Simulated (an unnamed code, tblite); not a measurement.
Cost and result up the ladder for Ti(C5H4CH2OH)Cl3 (C6H7Cl3OTi) (18 atoms). Charge 0, multiplicity 1. Geometry: r2SCAN-D4/def2-SVP.

| atom | x (Å) | y (Å) | z (Å) |
| --- | --- | --- | --- |
| Ti1 | 1.572 | 0.242 | -0.522 |
| C2 | -0.550 | -0.325 | 0.274 |
| C3 | -0.781 | -1.641 | 0.963 |
| O4 | -1.909 | -1.596 | 1.811 |
| C5 | -0.180 | 0.891 | 0.918 |
| C6 | -0.046 | 1.896 | -0.070 |
| C7 | -0.367 | 1.319 | -1.333 |
| C8 | -0.692 | -0.041 | -1.119 |
| H9 | -0.845 | -2.445 | 0.203 |
| H10 | 0.080 | -1.877 | 1.609 |
| H11 | -2.678 | -1.392 | 1.262 |
| H12 | 0.023 | 1.002 | 1.983 |
| H13 | 0.296 | 2.919 | 0.093 |
| H14 | -0.312 | 1.826 | -2.296 |
| H15 | -0.927 | -0.774 | -1.891 |
| Cl16 | 1.856 | -1.772 | -1.414 |
| Cl17 | 2.749 | 0.139 | 1.353 |
| Cl18 | 2.710 | 1.628 | -1.822 |

The unnamed code on 4 threads of Arm Neoverse V2 on a shared host; xTB runs through tblite. Times are rough, summed over both states, and most runs start from the orbitals of an earlier one. PBE0-D4/def2-TZVP serves as the yardstick here, not as an exact answer. The other state is a triplet.

The xTB rows come from tblite. HOMO above LUMO, or a gap near zero within one spin, warns that the state may not be the lowest or that an electron is smeared out.

xTB has no spin-polarisation term.

```tsv
level	functions	wall time	vertical triplet (eV)	difference from PBE0-D4/def2-TZVP (eV)	remarks
GFN2-xTB	71	–	2.40	-0.45	–
GFN1-xTB	78	–	2.17	-0.69	–
PBE-D4/def2-TZVP	415	68 s	2.99	0.14	gap within one spin near zero (triplet)
PBE0-D4/def2-TZVP	415	2.5 min	2.85	0.00	–
```
